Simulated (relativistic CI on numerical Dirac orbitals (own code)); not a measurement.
# No31+: sensitivity of the levels to the model

Base calculation: Dirac-Coulomb-Breit CI, orbitals from a KLI potential per configuration, model QED, unscaled Slater integrals.

Configuration list (outside the closed core [Kr] 4d10 4f14): 5s2.5p6.5d3, 5s2.5p6.5d2.5f, 5s2.5p5.5d4, 5s2.5p6.5d2.5g, 5s2.5p6.5d2.6s, 5s.5p6.5d4, 5s2.5p6.5d2.6p, 5s2.5p6.5d.5f.6s, 5s.5p6.5d3.5f, 5s2.5p6.5d.6s.6p, 5s2.5p6.5d.5f2, 5s2.5p6.5f3, 5s2.5p6.5f2.5g, 5s2.5p6.5f2.6s, 5s2.5p6.5f2.6p, 5s2.5p6.5d.5g2, 5s2.5p6.5f.5g2, 5s2.5p6.5g3, 5s2.5p6.5g2.6s, 5s2.5p6.5g2.6p, 5s2.5p6.5d.6s2, 5s2.5p6.5f.6s2, 5s2.5p6.5g.6s2, 5s2.5p6.6s2.6p, 5p6.5d5, 5p5.5d6, 5s2.5p6.5d.5f.6p, 5s2.5p6.5f.5g.6p, 5s2.5p6.5f.6s.6p, 5s2.5p6.5f.6p2. Double excitations out of closed p, d and f shells are left out; levels of such configurations are missing from the list, as are those of other unlisted configurations, and high levels can miss mixing partners. These lack a partner that the ground configuration has and come out too high: 5s.5p6.5d3.5f.

Variants: (1) P86 correlation estimate; (2) only the first 3 configurations. Shifts of the energy above 5s2.5p6.5d3 4F_3/2, in cm⁻¹, for the lowest level and the first level of each name with at least 55 % of one term (blank where a level changes its place among those of its configuration and J or its character, or is not in the variant):

```csv
Level,Base,Δ(1),Δ(2)
5s2.5p6.5d3 4F_3/2,0,0,0
5s2.5p6.5d3 4F_5/2,157774,-2,-1649
5s2.5p6.5d3 4P_1/2,181984,+3,+1046
5s2.5p6.5d3 4F_7/2,335972,-1,-1853
5s2.5p6.5d3 2P_1/2,361790,+4,+1409
5s2.5p6.5d3 2H_11/2,371857,+3,-2203
5s2.5p6.5d3 2F_7/2,388095,+6,+1307
5s2.5p6.5d3 2D_3/2,429405,+8,+5050
```

At this charge energies of transitions that change n are usually good to better than 1 %, and those within a shell (Δn = 0) to a few per cent. Terms inside the open d or f shell come out 10 to 20 % too wide with unscaled integrals.

Ionisation energy from the two ground configurations alone: base 969.741 eV; P86 correlation estimate 971.63 eV. The NIST ASD value (theoretical) is 969 eV.

LS names give the leading component of a level, which can be under half, so a name can repeat, a term be missing and a line seem to break the LS rules.

Run times: 3 timed runs behind this needed 0.28 to 2.7 s of wall time each, on one thread of Arm Neoverse V2. The hosts were shared with other jobs.
